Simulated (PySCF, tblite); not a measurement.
Isomers of C5H5F6P. Calculated harmonic vibrations of the isolated species, GFN2-xTB (tblite), most abundant isotopes, no scaling. This tight-binding method is rough: wavenumbers can miss measured ones by several per cent, in bad cases by 10 to 20. One conformer each.

Electronic energies: PBE0/pcSseg-1 single points on the GFN2-xTB geometries (PySCF, gas phase).

```csv
SMILES,"electronic energy, lowest = 0 (kcal/mol)"
C=C(C)P(C(F)(F)F)C(F)(F)F,19.2
C/C(=P\CC(F)(F)F)C(F)(F)F,2.5
FC(F)(F)C1CP(C(F)(F)F)C1,0.0
C=CP(CC(F)(F)F)C(F)(F)F,8.8
FC(F)(F)P(C1CC1)C(F)(F)F,18.2
```

**Question.** How do GFN2-xTB zero-point energies change the relative energies?

**Answer.** 
```tsv
SMILES	ZPE (kcal/mol)	of it from modes above 1550 cm⁻¹	electronic (kcal/mol)	with ZPE, lowest = 0 (kcal/mol)	lowest mode (cm⁻¹)	rings
FC(F)(F)C1CP(C(F)(F)F)C1	62.3	21.4	0.0	0.0	30	1
C/C(=P\CC(F)(F)F)C(F)(F)F	61.1	21.4	2.5	1.3	19	0
C=CP(CC(F)(F)F)C(F)(F)F	60.1	24.0	8.8	6.6	18	0
FC(F)(F)P(C1CC1)C(F)(F)F	61.4	22.0	18.2	17.3	17	1
C=C(C)P(C(F)(F)F)C(F)(F)F	60.6	24.3	19.2	17.4	24	0
```

The zero-point energies span 2.2 kcal/mol, from `C=CP(CC(F)(F)F)C(F)(F)F` to `FC(F)(F)C1CP(C(F)(F)F)C1`. The order is unchanged.

**Question.** And how do the electronic energies of GFN2-xTB itself compare?

**Answer.** `FC(F)(F)C1CP(C(F)(F)F)C1` 0.0; `C/C(=P\CC(F)(F)F)C(F)(F)F` 7.4; `C=CP(CC(F)(F)F)C(F)(F)F` 16.5; `FC(F)(F)P(C1CC1)C(F)(F)F` 18.8; `C=C(C)P(C(F)(F)F)C(F)(F)F` 23.5 kcal/mol, lowest = 0. Against the energies above, taken from the same isomer `FC(F)(F)C1CP(C(F)(F)F)C1`, the largest difference is 7.7 kcal/mol.

Wall time of the runs with 17 atoms in the input, where recorded: PBE0/pcSseg-1 NMR shielding in PySCF (5 runs), 41 s to 2.8 min each. They ran on one thread of Arm Neoverse V1 or Arm Neoverse V2 (where recorded). Each time covers all that its run computed. Some hosts were shared with other jobs.
